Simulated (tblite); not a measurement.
Compound: C8H11PS.
SMILES with atom numbers: `[CH3:1][S:2][c:3]1[cH:4][cH:5][p:6][c:7]([CH3:8])[c:9]1[CH3:10]` (hydrogens: H11, H12, H13 on C1; H14 on C4; H15 on C5; H16, H17, H18 on C8; H19, H20, H21 on C10)

Computed with GFN2-xTB (tblite), gas phase: L-BFGS steps from a force-field or distance-geometry start until the largest atomic force falls under 0.01 eV/Å.

Step 43: E = -774.7143 eV
```
atom  x, y, z in Å  |  force x, y, z in eV/Å
C1      3.1301   -0.5326   -0.0811   -0.003   0.014   0.000
S2      2.0505   -0.2340    1.3537   -0.051  -0.007  -0.002
C3      0.6653    0.5060    0.4826    0.045   0.040   0.024
C4      0.8541    1.8062    0.0379   -0.004   0.010   0.004
C5     -0.1043    2.5226   -0.6416    0.014  -0.014   0.007
P6     -1.6830    1.9249   -1.0198    0.030   0.054  -0.024
C7     -1.6108    0.3177   -0.3412    0.009   0.015  -0.005
C8     -2.8728   -0.4813   -0.5173   -0.016  -0.002   0.003
C9     -0.5110   -0.2288    0.3126    0.043   0.038  -0.023
C10    -0.5685   -1.6277    0.8532   -0.009   0.002  -0.002
H11     4.0437   -0.9713    0.3057    0.004   0.002  -0.014
H12     2.6367   -1.2215   -0.7607    0.022  -0.011  -0.013
H13     3.3422    0.4066   -0.5822    0.023   0.010  -0.008
H14     1.8057    2.2828    0.2454   -0.036  -0.060   0.012
H15     0.1264    3.5351   -0.9530   -0.015  -0.051   0.013
H16    -3.2635   -0.8053    0.4458   -0.029  -0.029   0.005
H17    -2.6930   -1.3610   -1.1356   -0.025  -0.017   0.007
H18    -3.6300    0.1263   -1.0098   -0.015   0.012   0.000
H19    -1.3820   -2.1905    0.4124   -0.006  -0.064  -0.007
H20     0.3646   -2.1520    0.6593    0.021   0.030   0.011
H21    -0.7092   -1.6051    1.9332    0.000   0.031   0.012
```

Step 44: E = -774.7154 eV
```
atom  x, y, z in Å  |  force x, y, z in eV/Å
C1      3.1386   -0.5207   -0.0876   -0.008   0.019   0.002
S2      2.0541   -0.2453    1.3481   -0.076  -0.019  -0.013
C3      0.6671    0.4968    0.4799    0.061   0.038   0.038
C4      0.8604    1.7963    0.0341   -0.025   0.013   0.033
C5     -0.0982    2.5155   -0.6415    0.009  -0.016  -0.005
P6     -1.6789    1.9225   -1.0192    0.026   0.059  -0.029
C7     -1.6114    0.3158   -0.3401    0.020   0.029   0.013
C8     -2.8747   -0.4803   -0.5141   -0.020  -0.004  -0.004
C9     -0.5131   -0.2331    0.3145    0.068   0.033  -0.037
C10    -0.5798   -1.6305    0.8575   -0.009   0.008   0.012
H11     4.0550   -0.9568    0.2957    0.003   0.010  -0.016
H12     2.6521   -1.2061   -0.7760    0.023  -0.002  -0.006
H13     3.3418    0.4274   -0.5759    0.034  -0.006  -0.015
H14     1.8111    2.2740    0.2452   -0.038  -0.077  -0.001
H15     0.1337    3.5275   -0.9524   -0.010  -0.037   0.010
H16    -3.2692   -0.8011    0.4485   -0.022  -0.025   0.007
H17    -2.6938   -1.3616   -1.1292   -0.034  -0.032  -0.001
H18    -3.6288    0.1268   -1.0110   -0.028   0.019  -0.005
H19    -1.3858   -2.1930    0.4014    0.025  -0.071  -0.006
H20     0.3587   -2.1550    0.6875   -0.012   0.043   0.016
H21    -0.7476   -1.6022    1.9340    0.012   0.021   0.004
```

Step 45: E = -774.7167 eV
```
atom  x, y, z in Å  |  force x, y, z in eV/Å
C1      3.1480   -0.5076   -0.0949   -0.012   0.020   0.006
S2      2.0568   -0.2584    1.3415   -0.073  -0.039  -0.023
C3      0.6699    0.4869    0.4770    0.051   0.018   0.044
C4      0.8671    1.7855    0.0305   -0.045   0.013   0.065
C5     -0.0912    2.5071   -0.6415   -0.002  -0.014  -0.022
P6     -1.6737    1.9204   -1.0193    0.007   0.044  -0.032
C7     -1.6119    0.3140   -0.3391    0.024   0.039   0.029
C8     -2.8774   -0.4792   -0.5104   -0.017  -0.003  -0.011
C9     -0.5146   -0.2374    0.3153    0.067   0.011  -0.043
C10    -0.5922   -1.6332    0.8622   -0.006   0.019   0.024
H11     4.0676   -0.9408    0.2846   -0.001   0.022  -0.015
H12     2.6702   -1.1895   -0.7936    0.021   0.014   0.005
H13     3.3417    0.4502   -0.5687    0.044  -0.028  -0.022
H14     1.8160    2.2633    0.2467   -0.019  -0.077  -0.013
H15     0.1415    3.5181   -0.9516    0.002  -0.004   0.003
H16    -3.2766   -0.7972    0.4516   -0.006  -0.013   0.004
H17    -2.6957   -1.3625   -1.1220   -0.042  -0.039  -0.008
H18    -3.6282    0.1278   -1.0120   -0.035   0.022  -0.005
H19    -1.3889   -2.1974    0.3898    0.067  -0.064   0.000
H20     0.3525   -2.1565    0.7192   -0.052   0.052   0.023
H21    -0.7897   -1.5968    1.9341    0.026   0.006  -0.010
```

Step 46: E = -774.7181 eV
```
atom  x, y, z in Å  |  force x, y, z in eV/Å
C1      3.1554   -0.4973   -0.1007   -0.010   0.012   0.010
S2      2.0578   -0.2698    1.3353   -0.042  -0.061  -0.022
C3      0.6728    0.4792    0.4749    0.011  -0.013   0.036
C4      0.8720    1.7769    0.0290   -0.055   0.011   0.084
C5     -0.0853    2.4997   -0.6416   -0.016  -0.003  -0.035
P6     -1.6688    1.9194   -1.0209   -0.021   0.009  -0.028
C7     -1.6124    0.3130   -0.3388    0.015   0.040   0.033
C8     -2.8804   -0.4782   -0.5072   -0.005   0.003  -0.017
C9     -0.5149   -0.2403    0.3141    0.031  -0.017  -0.039
C10    -0.6017   -1.6343    0.8656   -0.004   0.032   0.017
H11     4.0775   -0.9283    0.2757   -0.006   0.032  -0.007
H12     2.6861   -1.1768   -0.8080    0.014   0.030   0.014
H13     3.3424    0.4676   -0.5628    0.048  -0.038  -0.028
H14     1.8188    2.2537    0.2506    0.018  -0.054  -0.021
H15     0.1473    3.5098   -0.9505    0.021   0.037  -0.006
H16    -3.2836   -0.7953    0.4540    0.016   0.006  -0.005
H17    -2.6992   -1.3637   -1.1162   -0.045  -0.033  -0.010
H18    -3.6290    0.1293   -1.0120   -0.032   0.018  -0.001
H19    -1.3893   -2.2034    0.3819    0.095  -0.046   0.004
H20     0.3476   -2.1549    0.7447   -0.065   0.044   0.028
H21    -0.8221   -1.5894    1.9326    0.032  -0.008  -0.005
```

**Question.** Estimate the geometry and energy of step 47. (The exact step hangs on the optimiser's Hessian estimate; all steps are aligned on step 46, rigid shifts and turns removed.)

**Answer.** E = -774.7197 eV, largest force 0.110 eV/Å
```
atom  x, y, z in Å  |  force x, y, z in eV/Å
C1      3.1619   -0.4872   -0.1059   -0.004   0.004   0.011
S2      2.0576   -0.2820    1.3293    0.009  -0.077  -0.018
C3      0.6757    0.4720    0.4739   -0.045  -0.039   0.016
C4      0.8755    1.7691    0.0290   -0.053   0.009   0.081
C5     -0.0798    2.4927   -0.6422   -0.023   0.012  -0.035
P6     -1.6648    1.9191   -1.0222   -0.040  -0.031  -0.019
C7     -1.6127    0.3130   -0.3375   -0.009   0.025   0.017
C8     -2.8833   -0.4772   -0.5046    0.007   0.011  -0.019
C9     -0.5146   -0.2432    0.3123   -0.028  -0.034  -0.021
C10    -0.6107   -1.6345    0.8690   -0.001   0.028   0.011
H11     4.0864   -0.9158    0.2672   -0.006   0.036   0.007
H12     2.7011   -1.1642   -0.8214    0.003   0.039   0.016
H13     3.3438    0.4835   -0.5578    0.044  -0.040  -0.028
H14     1.8221    2.2427    0.2529    0.050  -0.021  -0.022
H15     0.1533    3.5022   -0.9500    0.037   0.064  -0.014
H16    -3.2903   -0.7936    0.4560    0.037   0.026  -0.016
H17    -2.7031   -1.3655   -1.1109   -0.044  -0.011  -0.007
H18    -3.6301    0.1310   -1.0124   -0.018   0.006   0.009
H19    -1.3875   -2.2104    0.3743    0.108  -0.020   0.009
H20     0.3422   -2.1522    0.7692   -0.055   0.029   0.031
H21    -0.8518   -1.5827    1.9314    0.031  -0.014  -0.009
```

The energy changes by -0.0016 eV. The first-order estimate −F·Δx gives -0.0022 eV and the mean of the old and new forces, exact on a quadratic surface, -0.0016 eV. The step makes an angle of 82° with the force vector and moves no atom by more than 0.030 Å.
